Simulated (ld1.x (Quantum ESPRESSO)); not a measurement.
**Logarithmic derivatives: V, TM**

ld1.x (Quantum ESPRESSO) 7.5 input, shortened:

```
&input
   title='V', zed=23., rel=1, dft='PBESOL', iswitch=3,
   config='[Ar] 3d3 4s2 4p0'
 /
 &inputp
   pseudotype=2, tm=.true., lloc=-1, rcloc=0.95,
   nlcc=.false.
 /
3
3S  1  0   2.00   0.00  0.85  0.85  0.0
3P  2  1   6.00   0.00  1.65  1.65  0.0
3D  3  2   3.00   0.00  1.00  1.00  0.0
 &test
   configts(1)='3s2 3p6 3d3 4s2 4p0'
 /
```

Occupied shells without a wave of their own: 4s. They enter only through the test configuration that unscreens the potential.

The phase is arctan(r·u′/u) with u = r·R(r), unwrapped; energies in Ry, scanned from -7 to 5 Ry. A pole is an energy at which the radial function vanishes at the test radius. The pseudo phase is shifted by a multiple of π to meet the all-electron one at the reference energy, and phase errors are pseudo minus all-electron; the curves can meet again beyond the range given. Levels narrower than the energy grid can be missing from the lists of poles.

Problem. For each channel, where are the poles, and over which energies does the pseudopotential scatter like the atom?

Solution.

```tsv
channel	radius (bohr)	reference energy (Ry)	poles, all-electron	poles, pseudo	unbroken range about the reference energy with phases within 0.05 rad	phase error 1 Ry above the reference energy (rad)
s	1.79	-5.15	-4.73	-4.73	below 0.8	-0.001
p	1.79	-3.23	-2.63	-2.63	below 2.5	-0.000
d	1.79	-0.38	0.64	0.65	below 4.9	+0.000
```

Phases in the s channel:

```json
{"E (Ry)": "-7.00", "all-electron": "1.254", "pseudo": "1.254"}
{"E (Ry)": "-6.48", "all-electron": "1.188", "pseudo": "1.187"}
{"E (Ry)": "-5.96", "all-electron": "1.008", "pseudo": "1.007"}
{"E (Ry)": "-5.44", "all-electron": "-0.348", "pseudo": "-0.351"}
{"E (Ry)": "-4.92", "all-electron": "-1.487", "pseudo": "-1.487"}
{"E (Ry)": "-4.40", "all-electron": "-1.652", "pseudo": "-1.652"}
{"E (Ry)": "-3.88", "all-electron": "-1.720", "pseudo": "-1.721"}
{"E (Ry)": "-3.36", "all-electron": "-1.764", "pseudo": "-1.765"}
{"E (Ry)": "-2.84", "all-electron": "-1.800", "pseudo": "-1.802"}
{"E (Ry)": "-2.32", "all-electron": "-1.835", "pseudo": "-1.837"}
{"E (Ry)": "-1.80", "all-electron": "-1.872", "pseudo": "-1.876"}
{"E (Ry)": "-1.28", "all-electron": "-1.915", "pseudo": "-1.920"}
{"E (Ry)": "-0.76", "all-electron": "-1.968", "pseudo": "-1.977"}
{"E (Ry)": "-0.24", "all-electron": "-2.037", "pseudo": "-2.052"}
{"E (Ry)": "0.28", "all-electron": "-2.135", "pseudo": "-2.161"}
{"E (Ry)": "0.80", "all-electron": "-2.281", "pseudo": "-2.331"}
{"E (Ry)": "1.32", "all-electron": "-2.516", "pseudo": "-2.616"}
{"E (Ry)": "1.84", "all-electron": "-2.896", "pseudo": "-3.078"}
{"E (Ry)": "2.36", "all-electron": "-3.398", "pseudo": "-3.614"}
{"E (Ry)": "2.88", "all-electron": "-3.833", "pseudo": "-4.003"}
{"E (Ry)": "3.40", "all-electron": "-4.113", "pseudo": "-4.235"}
{"E (Ry)": "3.92", "all-electron": "-4.284", "pseudo": "-4.376"}
{"E (Ry)": "4.44", "all-electron": "-4.394", "pseudo": "-4.469"}
{"E (Ry)": "4.96", "all-electron": "-4.470", "pseudo": "-4.535"}
```

Time and hardware: the calculation behind this took 5.4 s of wall time on one thread (processor not recorded).
